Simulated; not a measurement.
Harmonic frequencies (cm⁻¹) at PBE0-D4/def2-TZVP from the program: 52, 71, 93, 208, 288, 341, 404, 419, 501, 663, 676, 761, 821, 838, 844, 894, 935, 1022, 1580, 1930, 1952, 2267, 3608, 3701.

Each molecule was computed in one conformer, which needn't be the lowest.

(1) Which molecule is it?
A. `C/N=C/S`
B. `N[SiH](F)[O][SbH2]`
C. `B1NCN1`
D. `[OH][AlH]/[CH]=C/F`

Answers

(1) B.

Wall times of runs on species here: PBE0-D4/def2-TZVP vibrational analysis (4 runs), 76 s to 3.2 min each. They ran on 2 to 4 threads of Arm Neoverse V1 or Arm Neoverse V2. Shared hosts; development build.
